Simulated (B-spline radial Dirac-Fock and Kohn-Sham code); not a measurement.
Es: input and output of one calculation

ΔSCF core binding energies without Breit or QED terms, calculated with an atomic code on a B-spline grid. Keys: rel is the Hamiltonian (dirac, or spin-free x2c and nr, where L3 and M5 stand for the whole 2p and 3d shells), method is hf or an exchange,correlation pair (spin-unpolarised, also for the hole states), nuc the nuclear model, radius_factor scales its radius, rmax is the box in bohr, h the logarithmic mesh step, order the B-spline order, points the quadrature points per cell, c_factor scales the speed of light, and damp, ndamp, maxit and tol steer the iteration. The run stops when the commutator error falls below 10·tol·max(1, Z/10), or the numerical noise floor, and the energy has settled to about 1e-8 Ha; the virial ratio is −V/T.

Input (task.json):

```json
{"items": [{"Z": 99, "q": 0, "cfg": [[1, 0, 2], [2, 0, 2], [2, 1, 6], [3, 0, 2], [3, 1, 6], [3, 2, 10], [4, 0, 2], [4, 1, 6], [4, 2, 10], [4, 3, 14], [5, 0, 2], [5, 1, 6], [5, 2, 10], [5, 3, 11], [6, 0, 2], [6, 1, 6], [7, 0, 2]], "A": 252, "rrms": 5.8505, "do": "settings", "holes": ["K", "L3", "M5"],
  "settings": [{"rel": "dirac", "method": "hf", "nuc": "fermi", "radius_factor": 1.0, "rmax": 45.0, "h": 2.0, "order": 8, "points": 10, "c_factor": 1.0, "maxit": 59, "damp": 0.5, "ndamp": 3, "tol": 1e-08}]}]}
```

Command: `python xray2_run.py task.json out`

Ground-state iterations:

```
iter   energy (Ha)        error
   1   -23022.23310681  2.64e+01
   2   -23376.02376392  7.13e+00
   3   -23397.82338196  2.05e+00
   4   -23400.01740233  6.48e-01
   5   -23400.45431648  2.41e-01
   6   -23400.48425832  1.03e-02
   7   -23400.48659675  3.26e-03
   8   -23400.48693800  3.88e-04
   9   -23400.48694962  8.03e-05
  10   -23400.48695025  9.80e-06
  11   -23400.48695027  1.23e-06
  12   -23400.48695027  1.41e-07
```

The ground state converged in 12 iterations, with total energy -23400.48695 Ha, virial ratio 1.81269 and highest orbital energy -2.70 eV. ΔSCF binding energies: K (1s) 92416.3 eV, L3 (2p3/2) 15903.4 eV, M5 (3d5/2) 6464.3 eV.

Task: One setting is unsound. Which, and why?

Result: h is too large to resolve the orbitals. With the default settings (Dirac Hartree-Fock): The ground state converged in 11 iterations, with total energy -33952.76766 Ha, virial ratio 1.78305 and highest orbital energy -5.48 eV. ΔSCF binding energies: K (1s) 139352.9 eV, L3 (2p3/2) 20461.9 eV, M5 (3d5/2) 4382.7 eV.
